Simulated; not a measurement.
All-electron atom: Cf2+ in [Rn] 5f10 (the NIST ground configuration).

Method: Dirac Kohn-Sham, PBE, spin-unpolarised, spherical densities, point nucleus; open shells are shared between the two j in proportion to 2j + 1; speed of light set to 205.554 atomic units (1.5 times the physical value, a model run); computed with a radial shooting solver on a logarithmic mesh with Libxc functionals.

Energy parts (eV):
| part | energy |
|---|---|
| total | -844507.73 |
| kinetic | 918730.82 |
| electron-nucleus | -2070837.66 |
| Hartree | 321282.40 |
| exchange-correlation | -13683.30 |

Orbitals (lengths in bohr, moments of r in powers of bohr; <r^-3> diverges for s and p1/2):
\begin{tabular}{lrrrrrrr}
orbital & occ. & eigenvalue (eV) & <r^2> & <r^4> & <r^-3> & <1/r> & small-component weight \\ \hline
1s1/2 & 2 & -122163.1 & 0.0002750 & 2.011e-07 & - & 110.7 & 5.98e-02 \\
2s1/2 & 2 & -22201.90 & 0.004118 & 0.00002916 & - & 27.10 & 1.38e-02 \\
2p1/2 & 2 & -21498.63 & 0.002937 & 0.00001739 & - & 27.09 & 1.39e-02 \\
2p3/2 & 4 & -19649.86 & 0.003445 & 0.00002302 & 38380 & 23.79 & 1.29e-02 \\
3s1/2 & 2 & -5724.467 & 0.02536 & 0.0009615 & - & 10.37 & 4.83e-03 \\
3p1/2 & 2 & -5386.848 & 0.02290 & 0.0008203 & - & 10.31 & 4.81e-03 \\
3p3/2 & 4 & -4958.995 & 0.02545 & 0.001005 & 9224 & 9.431 & 4.52e-03 \\
3d3/2 & 4 & -4371.358 & 0.01905 & 0.0006290 & 1676 & 9.368 & 4.48e-03 \\
3d5/2 & 6 & -4266.584 & 0.01975 & 0.0006716 & 1473 & 9.139 & 4.40e-03 \\
4s1/2 & 2 & -1506.084 & 0.1131 & 0.01816 & - & 4.644 & 1.78e-03 \\
4p1/2 & 2 & -1348.267 & 0.1125 & 0.01834 & - & 4.557 & 1.74e-03 \\
4p3/2 & 4 & -1233.924 & 0.1233 & 0.02199 & 2485 & 4.245 & 1.63e-03 \\
4d3/2 & 4 & -958.0232 & 0.1205 & 0.02213 & 423.3 & 4.091 & 1.54e-03 \\
4d5/2 & 6 & -932.2413 & 0.1240 & 0.02339 & 367.4 & 4.011 & 1.50e-03 \\
4f5/2 & 6 & -556.6327 & 0.1128 & 0.02202 & 96.43 & 3.784 & 1.36e-03 \\
4f7/2 & 8 & -549.1080 & 0.1144 & 0.02263 & 93.28 & 3.753 & 1.34e-03 \\
5s1/2 & 2 & -342.8411 & 0.4642 & 0.3008 & - & 2.164 & 6.02e-04 \\
5p1/2 & 2 & -279.0201 & 0.4996 & 0.3546 & - & 2.066 & 5.59e-04 \\
5p3/2 & 4 & -250.1682 & 0.5489 & 0.4287 & 625.8 & 1.942 & 5.17e-04 \\
5d3/2 & 4 & -145.3897 & 0.6686 & 0.6713 & 90.49 & 1.734 & 4.26e-04 \\
5d5/2 & 6 & -139.9457 & 0.6898 & 0.7156 & 77.89 & 1.702 & 4.14e-04 \\
6s1/2 & 2 & -57.0359 & 2.366 & 8.113 & - & 0.8969 & 1.33e-04 \\
6p1/2 & 2 & -39.2809 & 3.015 & 13.68 & - & 0.7895 & 1.04e-04 \\
6p3/2 & 4 & -35.0654 & 3.419 & 17.66 & 89.15 & 0.7349 & 9.08e-05 \\
5f5/2 & 4.28571 & -22.1805 & 1.512 & 4.880 & 10.81 & 1.199 & 2.20e-04 \\
5f7/2 & 5.71429 & -21.3725 & 1.559 & 5.240 & 10.30 & 1.183 & 2.15e-04 \\
\end{tabular}

The highest occupied level is 5f7/2 at -21.373 eV. The density falls to 0.001 e/bohr^3 at r = 3.57 bohr.

Cost: the run behind this took 0.2 s of wall time on one thread (processor not recorded).
